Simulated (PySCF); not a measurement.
C2H6Cl2Si. Atoms are numbered in the order given.

```xyz
11

C      0.0000     1.5681     1.3463
Si     0.0000     0.0000     0.3375
C      0.0000    -1.5681     1.3463
Cl     1.6807     0.0000    -0.8886
Cl    -1.6807     0.0000    -0.8886
H     -0.8952     1.6105     1.9877
H      0.0000     2.4515     0.6898
H      0.8952     1.6105     1.9877
H      0.0000    -2.4515     0.6898
H     -0.8952    -1.6105     1.9877
H      0.8952    -1.6105     1.9877
```

Geometry: TPSSh-D3(BJ)/def2-SVP. The isomer is the one that the SMILES or the coordinates give; other isomers of the formula were not compared.

These are M06-2X/def2-TZVP (PySCF) values and carry that method's errors.

Atomic charges (e):

```tsv
atom	meta-Löwdin	IAO
C1	…	-0.74
Si2	…	1.17
C3	…	-0.74
Cl4	…	-0.34
Cl5	…	-0.34
H6	…	0.16
H7	…	0.17
H8	…	0.16
H9	…	0.17
H10	…	0.16
H11	…	0.16
```

Task: Some entries are withheld; supply them. (Estimate from the structure and the level; the computed values follow.)

Result: 
- C1, meta-Löwdin: -0.61
- Si2, meta-Löwdin: 1.03
- C3, meta-Löwdin: -0.61
- Cl4, meta-Löwdin: -0.32
- Cl5, meta-Löwdin: -0.32
- H6, meta-Löwdin: 0.14
- H7, meta-Löwdin: 0.14
- H8, meta-Löwdin: 0.14
- H9, meta-Löwdin: 0.14
- H10, meta-Löwdin: 0.14
- H11, meta-Löwdin: 0.14

Computed Mayer and Wiberg (Löwdin basis) orders of the bonds:
```csv
bond,Mayer,Wiberg
C1–Si2,1.01,1.22
Si2–C3,1.01,1.22
Si2–Cl4,1.16,1.75
Si2–Cl5,1.16,1.75
C1–H6,0.93,0.89
C1–H7,0.94,0.89
C1–H8,0.93,0.89
C3–H9,0.94,0.89
C3–H10,0.93,0.89
C3–H11,0.93,0.89
```
